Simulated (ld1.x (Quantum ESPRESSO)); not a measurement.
**PBE ultrasoft dataset for Ra (Z = 88), fully relativistic all-electron reference.**

ld1.x (Quantum ESPRESSO) 7.5 input, shortened:

```
&input
   title='Ra', zed=88., rel=2, dft='PBE', iswitch=3,
   config='[Rn] 6d0 7s2 7p0', rel_dist='average'
 /
 &inputp
   pseudotype=3, tm=.true., lloc=-2, rcloc=3.10,
   nlcc=.true., new_core_ps=.true., rcore=2.90,
   which_augfun='PSQ', rmatch_augfun=3.40
 /
6
7S  1  0   2.00   0.00  3.45  4.00  0.0
7S  1  0   0.00   1.10  3.45  4.00  0.0
7P  2  1   0.00   0.00  3.75  4.00  0.0
7P  2  1   0.00   0.40  3.75  4.00  0.0
6D  3  2   0.00   0.00  3.40  4.70  0.0
6D  3  2   0.00   4.95  3.40  4.70  0.0
 &test
   configts(1)='6d0 7s2 7p0'
 /
```

Open shells are filled in proportion to 2j + 1 (rel_dist='average').

Problem. Is a potential produced?

Solution. No. ld1.x (Quantum ESPRESSO) 7.5 stopped with "chargeps: negative rho": the pseudo-density turned negative during the self-consistent test, most likely because a state had been found with a wrong node count and its wave set to zero before. Before that it printed "Warning: n=1, l=0 expected 0 nodes, found 1".

Time and hardware: the run behind this lasted 0.68 s of wall time on one thread (processor not recorded).
